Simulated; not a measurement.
The same path of CH4N2Si (8 atoms, charge 0, multiplicity 1) was run twice with different band settings. Lost on the way: C1–H5. Made: N2–H5.

Method: RKS PBE-D4/def2-SVP.

Relaxed end points:

```xyz
8
Properties=species:S:1:pos:R:3
C 0.214 -0.690 -0.912
N 1.299 -0.637 -0.174
Si 0.355 0.472 0.874
N -0.808 0.144 -0.462
H 0.090 -1.318 -1.825
H -0.072 -0.059 2.211
H 0.794 1.902 1.003
H -1.781 0.129 -0.771
```

```xyz
8
Properties=species:S:1:pos:R:3
C -0.428 -0.641 -1.242
N 0.789 -0.723 -0.584
Si 0.268 0.362 0.713
N -1.107 0.217 -0.391
H 1.565 -1.281 -0.930
H 0.127 -0.207 2.102
H 0.945 1.704 0.832
H -2.066 0.511 -0.557
```

Common settings: movable images 9; climbing image yes; spring 5.0 eV/Å²; optimiser quadratic models (default); force threshold 0.05 eV/Å; iteration limit 60; end points relaxed.

| run | start path |
| --- | --- |
| 1 | through a guess of the saddle point |
| 2 | straight line |

Problem. What does each run give, and how far can it be trusted?

Solution. Run 1: converged after 19 iterations, highest image 2.814 eV above the first end. Neighbouring images differ by up to 1.2 eV, so the band resolves the path poorly. A vibrational analysis at the climbing image gives one clearly imaginary mode, 1613i cm⁻¹: a first-order saddle point.
Run 2: converged after 15 iterations, highest image 2.814 eV above the first end. Another band between the same ends (9 images) ends at a top of the same energy, where a vibrational analysis finds 1 clearly imaginary mode.
The orbitals stay closed-shell, which can raise the energy where a bond breaks towards radicals; this wasn't checked here.

Wall-clock times: PBE-D4/def2-SVP relaxation (2 runs, 8 atoms), 12 to 15 s each; PBE-D4/def2-SVP vibrational analysis, 37 s; PBE-D4/def2-SVP path search (2 runs, 8 atoms), 2.4 to 3.1 min each. They ran on one thread of Intel Xeon 6975P-C (Granite Rapids). Launch command: `dft run input.yaml --threads 1 --pin off --max-ram 2048MiB --backend cpu --events-out ev --progress --plain --runs-dir out`. Each time covers all that its run computed. The hosts were shared, and the program was a development build.
